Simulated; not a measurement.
All-electron atom: Tl III in [Kr] 4d10 4f14 5s2 5p5 5d10 6s1 6p1 (not the ground configuration). Method: Dirac Kohn-Sham, BLYP, spin-unpolarised, spherical densities, finite nucleus; open shells fill j = l - 1/2 first; Fermi nuclear charge, rms radius 5.4759 fm; computed with a radial shooting solver on a logarithmic mesh with Libxc functionals.

Spin-orbit splittings of the eigenvalues, e(l+1/2) - e(l-1/2), with zeta = 2 splitting/(2l+1) and mean radii in bohr:

shell	occ.	splitting (eV)	zeta (eV)	<r> j=l-1/2	<r> j=l+1/2
2p	6	2066	1377	0.05588	0.06468
3p	6	459.3	306.2	0.1674	0.1835
3d	10	98.11	39.24	0.1595	0.1644
4p	6	111.7	74.48	0.3931	0.4274
4d	10	20.85	8.339	0.4333	0.4444
4f	14	4.609	1.317	0.4638	0.4703
5p	5	20.69	13.79	0.9346	1.025
5d	10	2.433	0.9734	1.294	1.338
6p	1	2.208	1.472	2.606	2.867

Run time: the calculation behind this took 0.17 s of wall time on one thread (processor not recorded).
